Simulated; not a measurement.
Reactions of C$_{2}$H$_{3}$FO (`CC(=O)F`).

Isolated molecules relaxed with PBE0-D4/def2-TZVP; ΔE leaves out vibrations. CCSD(T)/CBS is the MP2 limit (def2-TZVPP, def2-QZVPP) plus CCSD(T) − MP2 in def2-TZVPP, frozen cores. This one scheme is used for every species. Functionals use def2-TZVPP. B3LYP here is the variant with VWN-RPA as its local correlation; programs differ in this. For Ge, Se outer-core shells are correlated without core-valence functions, which leaves a few kJ/mol of doubt a bond. Scalar relativity is left out up to krypton. Each species was taken in one conformer, which may not be the lowest.

```json
{"reaction": "`CC(=O)F` + H₂ → acetaldehyde + H–F", "ωB97M-V (kcal/mol)": "-0.3", "B3LYP-D4 (kcal/mol)": "-0.7", "MP2/CBS(def2) (kcal/mol)": "-3.9", "ωB97X-V (kcal/mol)": "0.2", "CCSD(T)/CBS(def2) (kcal/mol)": "-3.8"}
{"reaction": "`CC(=O)F` + `C[Se][SiH](O)F` → `CO[SiH](F)[Se]C` + `O=CF`", "ωB97M-V (kcal/mol)": "23.0", "B3LYP-D4 (kcal/mol)": "21.3", "MP2/CBS(def2) (kcal/mol)": "23.6", "ωB97X-V (kcal/mol)": "22.3", "CCSD(T)/CBS(def2) (kcal/mol)": "22.6"}
{"reaction": "`CC(=O)F` + `N=CS` → `C/N=C/S` + `O=CF`", "ωB97M-V (kcal/mol)": "14.4", "B3LYP-D4 (kcal/mol)": "13.1", "MP2/CBS(def2) (kcal/mol)": "13.3", "ωB97X-V (kcal/mol)": "14.1", "CCSD(T)/CBS(def2) (kcal/mol)": "13.6"}
{"reaction": "`CC(=O)F` + `[OH][GeH3]` → `CC(=O)[O][GeH3]` + H–F", "ωB97M-V (kcal/mol)": "-8.0", "B3LYP-D4 (kcal/mol)": "-8.0", "MP2/CBS(def2) (kcal/mol)": "-11.0", "ωB97X-V (kcal/mol)": "-7.7", "CCSD(T)/CBS(def2) (kcal/mol)": "-10.1"}
```

Largest T1 diagnostic: 0.016, for `O=CF`.

Wall times of runs on species here (2 to 13 atoms): PBE0-D4/def2-TZVPP single point (11 runs), 0.05 to 3.6 s each on 2 to 4 threads, plus one NVIDIA H100 GPU for one of the runs; MP2/def2-QZVPP single point (5 runs), 9 to 30 s each on 2 to 4 threads, plus one NVIDIA H100 GPU for one of the runs. They ran on various AMD EPYC, Arm Neoverse and Intel Xeon processors (where recorded). Some hosts and some GPUs were shared with other jobs. The program was a development build.
